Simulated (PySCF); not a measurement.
# Telling isomers of C$_{9}$H$_{7}$Cl apart by NMR

Theory: geometry from GFN2-xTB, PBE0/pcSseg-1 with gauge-including orbitals, in PySCF (one computed conformer, relativity neglected, averaged over atoms made equivalent by symmetry, fast rotation or ring inversion, no solvent model).

Scale: TMS for ¹H (31.72 ppm), ¹³C (186.93 ppm) (reference shieldings calculated alike). Where no couplings were computed, multiplicities follow the n + 1 count of equivalent neighbours, and m marks all less simple cases (inequivalent or close neighbours, rings, F or P nearby). Shifts are as computed. Against solution values, carbons near 30 ppm lie about +3 ppm off and those near 130 ppm about +5 ppm; carbons on Cl a further +6 ppm. Of 1211 compounds with measured shifts, 218 miss one by over three times the rms of a fit or turn the order of signals round; such compounds aren't used in these exercises. Carbons bonded to Cl come out too deshielded.

(1) Tabulate the signals of `C#CC1(C#C)C/C1=C\CCl`, `C#CCc1ccc(Cl)cc1` and their relative energies.

(2) What is the quickest way to tell C#CC1(C#C)C/C1=C\CCl from C#CCc1ccc(Cl)cc1?

Results:

(1) 
| SMILES | carbon types | δC | δH | E rel. (kcal/mol) |
| --- | --- | --- | --- | --- |
| C#CC1(C#C)C/C1=C\CCl | 4×C 3×CH 2×CH2 | 140.5, 125.0, 87.1, 73.9, 50.9, 23.3, 8.7 | 6.59 (t, 1H), 4.29 (d, 2H), 1.76 (s, 2H), 1.48 (s, 2H) | 92.9 |
| C#CCc1ccc(Cl)cc1 | 3×C 5×CH 1×CH2 | 144.4, 142.0, 135.7, 135.3, 87.5, 79.2, 28.3 | 7.60 (m, 2H), 7.51 (m, 2H), 3.47 (d, 2H), 1.64 (t, 1H) | 0.0 |

Energies are electronic energies at PBE0/pcSseg-1 on these geometries, without zero-point or thermal terms, each for the one conformer computed, which needn't be the lowest.

(2) Both give the same number of carbon signals, but DEPT or the intensities differ. The first has a three-membered-ring carbon (C) at 8.7 ppm, the second an aromatic CH at 135.7 ppm. Their most deshielded carbons lie at 140.5 and 144.4 ppm. In the proton spectra the most deshielded non-exchanging signals are 6.59 (t, 1H) and 7.60 (m, 2H).

Run times: of two timed runs behind this (PBE0/pcSseg-1 NMR shielding; inputs of 17 atoms), the shorter took 42 s of wall time and the longer 90 s, on one thread of Arm Neoverse N1 (where recorded). Some hosts were shared with other jobs, which can slow a run.
